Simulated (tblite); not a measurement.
Species: C₅H₁₃NSSi.
Cartesian coordinates in Å at the GFN2-xTB level; atoms count from 1:
```
atom  x, y, z in Å
C1    -1.794    1.177    1.621
C2    -1.411   -0.124    0.933
C3    -0.853    0.072   -0.444
N4    -0.679    1.237   -0.886
C5    -0.515   -1.200   -1.197
C6     0.980   -1.301   -1.482
S7     1.971   -1.499    0.045
Si8    2.536    0.515    0.530
H9    -2.198    0.977    2.611
H10   -2.540    1.703    1.032
H11   -0.928    1.825    1.715
H12   -0.660   -0.663    1.521
H13   -2.283   -0.780    0.855
H14   -0.305    1.292   -1.832
H15   -0.829   -2.076   -0.628
H16   -1.046   -1.198   -2.155
H17    1.191   -2.189   -2.078
H18    1.346   -0.422   -2.012
H19    1.479    1.173    1.281
H20    3.744    0.324    1.315
H21    2.787    1.175   -0.746
```

Method: GFN2-xTB as coded in tblite; computed harmonic values from a numerical Hessian at the method's own geometry, unscaled. This tight-binding method is rough: wavenumbers can miss measured ones by several per cent, in bad cases by 10 to 20. Modes of hydrogen on silicon can be 10 to 20 % off. One conformer, not necessarily the lowest.

Harmonic wavenumbers (cm⁻¹): 32.0, 57.0, 61.2, 102.2, 119.5, 158.1, 192.8, 225.0, 257.8, 330.7, 387.9, 484.8, 503.3, 541.8, 564.2, 568.3, 672.9, 747.0, 770.9, 776.3, 787.3, 803.8, 852.9, 899.4, 970.8, 1002.9, 1051.7, 1079.4, 1084.0, 1106.4, 1124.6, 1164.4, 1233.8, 1256.1, 1261.5, 1314.7, 1358.9, 1408.4, 1443.0, 1450.3, 1463.3, 1482.4, 1499.4, 1731.9, 2309.4, 2348.8, 2361.0, 2935.3, 2940.7, 2956.7, 2973.8, 2994.1, 3000.2, 3036.7, 3053.9, 3060.7, 3323.2.

A = 1798, B = 979.4, C = 804.0 MHz; mass 147.054 u (most abundant isotopes); point group C1, symmetry number 1.

Q: Zero-point energy?

A: Half the sum of the wavenumbers: 36840 cm⁻¹ = 440.70 kJ/mol.

Q: What is S at 298.15 K and 1 bar for an ideal gas of classical rigid rotors and harmonic oscillators?

A: Translation 171.10, rotation 124.72, vibration 156.31: S = 452.1 J/(mol K).

Q: And Cp and H(298.15 K) − H(0)?

A: Cp = 181.06 J/(mol K), of which vibrations give 147.80 (their classical limit is 57 R = 473.9); H(298.15 K) − H(0) = 33.14 kJ/mol without the zero-point energy, 23.22 from vibrations.

Q: How do the functions run with temperature in this model?

A: 
```csv
T (K),S (J/(mol K)),Cp (J/(mol K)),H − H(0) (kJ/mol),G − H(0) (kJ/mol),ln q(vib)
150,354.2,112.8,11.44,-41.69,4.59
250,422.3,158.3,24.97,-80.61,7.91
400,511.8,226.4,53.94,-150.79,12.59
600,617.7,296.3,106.64,-263.98,18.54
900,751.9,364.6,206.60,-470.08,26.82
```

q(vib) and H(0) count from the zero-point level.

Q: Which modes carry the vibrational entropy at 298.15 K?

A: 32.0 cm⁻¹: 23.85; 57.0 cm⁻¹: 19.07; 61.2 cm⁻¹: 18.49; 102.2 cm⁻¹: 14.28; 119.5 cm⁻¹: 13.01; 158.1 cm⁻¹: 10.76 J/(mol K); the other 51 give 56.85 together.

Q: What must be added to the electronic energy to get the Gibbs energy at 298.15 K and 1 bar?

A: ZPE + [H(298.15 K) − H(0)] − T·S = 440.70 + 33.14 − 134.80 = 339.04 kJ/mol.

Hindered rotation and anharmonicity are outside this model. Other conformers, if any are populated, would add a mixing term that is left out. The structure is chiral; the term R ln 2 for an equal mix with its mirror image is left out.

Time: 0.99 s of wall time. Hardware: one thread, Intel Xeon Platinum 8488C (x86_64), shared host with 96 logical CPUs at a one-minute load of 25. The figure is for the frequency step alone.
